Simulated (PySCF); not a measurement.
## Telling isomers of C10H15N apart by NMR

One computed conformer, equivalent nuclei averaged, non-relativistic, isolated molecule. B3LYP/pcJ-1 coupling constants (spin–dipole term left out of most H,H and C,H couplings); PBE0-D3(BJ)/def2-SVP geometry; PBE0/pcSseg-1 with gauge-including orbitals; PySCF 2.14.

Chemical shifts δ = σref − σ; 1H (σref 31.27) and 13C (σref 184.41) vs TMS, all at this level. Multiplet labels drop J under 1 Hz and among equivalent protons, and merge close values. Unscaled 3J(H,H) run several per cent high. Shifts are as computed. Against solution values, carbons near 30 ppm lie about +2 ppm off and those near 130 ppm about +5 ppm. Of 1313 compounds with measured shifts, 239 miss one by over three times the rms of a fit or turn the order of signals round; such compounds aren't used in these exercises.

(1) Tabulate the signals of `CCN(C)c1ccc(C)cc1`, `Cc1cccc(C)c1N(C)C` and their relative energies.

(2) What is the quickest way to tell CCN(C)c1ccc(C)cc1 from Cc1cccc(C)c1N(C)C?

Results:

(1) 
```json
{"SMILES": "CCN(C)c1ccc(C)cc1", "carbon types": "2×C 4×CH 1×CH2 3×CH3", "δC": "148.2, 135.6, 127.5, 113.8, 47.9, 38.6, 21.9, 11.5", "δH": "7.13 (d, 2H), 6.42 (d, 2H), 3.25 (q, 2H), 2.86 (s, 3H), 2.25 (s, 3H), 1.03 (t, 3H)", "E rel. (kcal/mol)": "0.0"}
{"SMILES": "Cc1cccc(C)c1N(C)C", "carbon types": "3×C 3×CH 4×CH3", "δC": "154.9, 142.2, 133.8, 129.9, 41.8, 21.3", "δH": "7.12 (m, 2H), 7.06 (m, 1H), 2.69 (s, 6H), 2.25 (s, 6H)", "E rel. (kcal/mol)": "4.8"}
```

Energies are electronic energies at PBE0/pcSseg-1 on these geometries, without zero-point or thermal terms, each for the one conformer computed, which needn't be the lowest.

(2) Count the carbon signals: 8 against 6. The first has an sp3 CH2 bonded to N at 47.9 ppm, the second an aromatic carbon bearing nitrogen (C) at 154.9 ppm. Their most deshielded carbons lie at 148.2 and 154.9 ppm.

Wall times with 26 atoms in the input: PBE0/pcSseg-1 NMR shielding (2 runs), 35 to 82 s each; B3LYP/pcJ-1 indirect spin-spin coupling (2 runs), 1.8 to 4.2 min each. They ran on 2 threads of AMD EPYC or AMD EPYC 7B13. This isn't a like-for-like benchmark. The hosts were shared with other jobs.
